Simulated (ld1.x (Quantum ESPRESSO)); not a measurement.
Pa: RRKJ pseudisation with PBEsol, scalar-relativistic reference atom.

Pa (Z = 91), norm-conserving RRKJ (Kleinman–Bylander form), made with ld1.x (Quantum ESPRESSO) 7.5 (PBEsol, scalar-relativistic). Core [Xe] 4f14 5d10, reference 5f2 6s2 6p6 6d0 7s0 7p0 (charge +3). Waves: 6s (bound): rc 1.85 bohr; 6p (bound): rc 2.75 bohr; 5f (bound): rc 1.35 bohr; 6d (bound, empty): rc 4.05 bohr. Local part: the d channel. Core correction: a·sin(br)/r model core, default radius (core density twice the valence density). rho0 = 0.001.

Results:

```json
{
 "Cutoffs needed": "90 Ry and 100 Ry (the cutoffs (Ry, on a coarse ladder) from which the occupation-weighted sum of valence levels, in a spherical-Bessel basis at the reference potential, stays within 10 and 1 mRy of its value at 400 Ry)",
 "Ghost test": "no extra level below or beside the all-electron valence levels (s, p, f, d tested) (spherical-Bessel basis up to 400 Ry, 20 bohr box)",
 "Configuration tests": "no test is counted, since the test run did not reproduce the reference configuration"
}
```

Generation and tests took about 9.9 s on one core of a shared server CPU.
